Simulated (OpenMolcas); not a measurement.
Cm5+ among 7 point charges of -1 e arranged as a pentagonal bipyramid (D5h). The axial distance is 1.09 times the equatorial one, R.

| Item | Value |
| --- | --- |
| Program | OpenMolcas |
| Method | CASSCF |
| Basis | ANO-RCC-VDZP [8s7p5d3f1g] |
| Scalar Hamiltonian | DKH2, point nucleus |
| Active space | 5 electrons in 7 orbitals (5f) |
| State averaging | 2S+1 = 6 odd, 21 roots; 2S+1 = 4 odd, 148 roots kept (CI in the orbitals of an earlier block, 108 in the spin-orbit step); 2S+1 = 2 odd, 149 roots kept (CI in the orbitals of an earlier block, 41 in the spin-orbit step) |
| Spin-orbit coupling | state interaction with AMFI integrals over the reference wave functions |

All point charges move together. At R = 2.47 Å the width of the lowest J multiplet is 766 cm-1, and at R = 2.64 Å it is 630 cm-1.

A third run gives 453 cm-1. What distance was it run at?

With a power law R^-n the two known points give n = -ln(630 / 766) / ln(2.64 / 2.47) = 2.94. Then R = 2.47 × (766 / 453)^(1/2.94) = 2.953 Å. The run was at 2.95 Å, so the estimate is off by +0.003 Å.

High states are left out of the spin-orbit mixing, so the order of close 5f levels may be wrong. This is an electrostatic model: the charges have no orbitals. An unlabelled pair can be two single states that coincide in this model. A group larger than the point group allows holds several states that coincide in this model. No measured value stands beside these numbers.

Time and hardware: 3 timed runs behind this took 70 s to 1.7 min of wall time each, on one thread (processor not recorded).
